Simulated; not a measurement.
I4+, configuration [Kr] 4d10 5s2 5p0.75 6p0.25 (fractional occupations, a model configuration). Calculated with a radial shooting solver on a logarithmic mesh with Libxc functionals: Dirac Kohn-Sham, PBE, spin-unpolarised, spherical densities, point nucleus; open shells fill j = l - 1/2 first.

X-ray form factor f0, the Fourier transform of the density (f0(0) = 49):

sin(theta)/lambda (1/angstrom),f0 (electrons)
0.05,48.427
0.1,46.890
0.15,44.739
0.2,42.251
0.25,39.620
0.3,37.000
0.4,32.170
0.5,28.100
0.6,24.802
0.8,20.194
1,17.297
1.25,14.567
1.5,12.114
2,8.244

The calculation behind this took 0.14 s (wall time) on one thread (processor not recorded).
